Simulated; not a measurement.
Question: Neutral tennessine, configuration [Rn] 5f14 6d10 7s2 7p3 6f2 (a chosen configuration; the ground configuration is not known). All-electron calculation, scalar-relativistic Kohn-Sham, PBEsol, spin-polarised, spherical densities, point nucleus; open shells are filled with parallel spins first (spin-orbit coupling, left out, can overturn this in heavy ions). Program: a radial shooting solver on a logarithmic mesh with Libxc functionals. Some entries of the table are withheld. Estimate them.

orbital,occ.,eigenvalue (hartree),<r^2> (bohr^2)
1s up,1,-8092.179,0.0001161
1s down,1,-8092.178,0.0001161
2s up,1,-1689.038,0.001683
2s down,1,-1689.038,0.001683
2p up,3,-1205.816,0.001901
2p down,3,-1205.815,0.001901
3s up,1,-457.7094,0.01114
3s down,1,-457.7085,0.01114
3p up,3,-330.0502,0.01424
3p down,3,-330.0492,0.01424
3d up,5,-263.3922,0.01229
3d down,5,-263.3914,0.01229
4s up,1,-134.3892,0.04981
4s down,1,-134.3881,0.04981
4p up,3,-93.35330,0.06635
4p down,3,-93.35210,0.06635
4d up,5,-68.05886,0.07179
4d down,5,-68.05762,0.07179
4f up,7,-45.47189,0.06413
4f down,7,-45.47069,0.06413
5s up,1,-37.12194,0.1890
5s down,1,-37.11972,0.1890
5p up,3,-23.33993,0.2644
5p down,3,-23.33782,0.2643
5d up,5,-13.95619,0.3349
5d down,5,-13.95363,0.3349
6s up,1,-8.08582,0.7382
6s down,1,-8.08046,0.7382
5f up,7,-5.49696,0.4513
5f down,7,-5.49360,0.4512
6p up,3,-4.14126,1.172
6p down,3,-4.13568,1.169
6d up,5,-1.50227,2.064
6d down,5,-1.48382,2.016
7s up,1,(1),3.731
7s down,1,(2),3.621
7p up,3,-0.54048,7.455
7p down,0,-0.45431,7.467
6f up,2,-0.02004,96.79

Answer: 
(1) 7s up eigenvalue (hartree): -1.28987
(2) 7s down eigenvalue (hartree): -1.23589

The calculation behind this took 0.69 s of wall time on one thread (processor not recorded).
